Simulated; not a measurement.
Species: Cm22+. Configuration: [Xe] 4f14 5d6 (the NIST ground configuration). All-electron calculation, scalar-relativistic Kohn-Sham, LDA (Slater exchange, VWN5 correlation), spin-polarised, spherical densities, finite nucleus; open shells are filled with parallel spins first (spin-orbit coupling, left out, can overturn this in heavy ions); Fermi nuclear charge, rms radius 5.8153 fm. Program: a radial shooting solver on a logarithmic mesh with Libxc functionals.

Radial electron density D(r) = 4 pi r^2 rho(r):

r (bohr)   D(r) (e/bohr)   spin D(r)
0.0005213          11.81   -0.000124
0.0005973          14.18   -0.000149
0.0006788          16.80   -0.000175
0.0007777          20.06   -0.000209
0.000891           23.87   -0.000247
0.001013           28.02   -0.000288
0.00116            33.10   -0.000338
0.001319           38.56   -0.000391
0.001511           45.13   -0.000454
0.001731           52.52   -0.000523
0.001967           60.23   -0.000593
0.002254           69.16   -0.000672
0.002582           78.76   -0.000753
0.002935           88.24   -0.000830
0.003362           98.55   -0.000908
0.003852           108.7   -0.000979
0.004378           117.8    -0.00103
0.005016           126.4    -0.00108
0.005701           133.1    -0.00109
0.006531           138.0    -0.00108
0.007483           140.4    -0.00102
0.008505           140.2   -0.000901
0.009744           137.5   -0.000635
0.01116            132.9  -0.0000909
0.01269            128.1    0.000935
0.01454            124.0     0.00311
0.01665            123.0     0.00746
0.01893            126.3      0.0152
0.02169            135.3      0.0304
0.02465            148.4      0.0555
0.02824            164.9       0.101
0.03235            180.2       0.174
0.03677            189.4       0.280
0.04212            190.1       0.439
0.04826            181.3       0.652
0.05485            167.9       0.890
0.06284            155.1        1.15
0.07142            151.1        1.34
0.08183            158.5        1.40
0.09375            173.2        1.24
0.1066             183.9       0.872
0.1221             181.3       0.370
0.1399             161.8     0.00782
0.159              136.7      0.0744
0.1821             117.8       0.728
0.2086             116.5        1.77
0.2371             126.7        2.57
0.2717             134.5        2.59
0.3088             126.9        1.69
0.3538             102.9       0.413
0.4053             74.20      0.0120
0.4606             54.04        1.25
0.5278             43.25        4.00
0.6046             38.14        6.80
0.6872             32.45        8.00
0.7873             23.41        7.15
0.902              13.66        4.89
1.025              6.604        2.67
1.175              2.357        1.06
1.335             0.6846       0.337
1.529             0.1341      0.0711
1.752            0.01822      0.0102
1.991           0.001904     0.00111
2.282          0.0001091   0.0000656

D(r) has 4 maxima, at r = 0.00785, 0.0398, 0.112, 0.274 bohr, and minima at 0.0161, 0.0703, 0.197 bohr, inside which lie 1.83, 10.78, 30.27 electrons.

Run time: the run behind this took 0.25 s of wall time on one thread (processor not recorded).
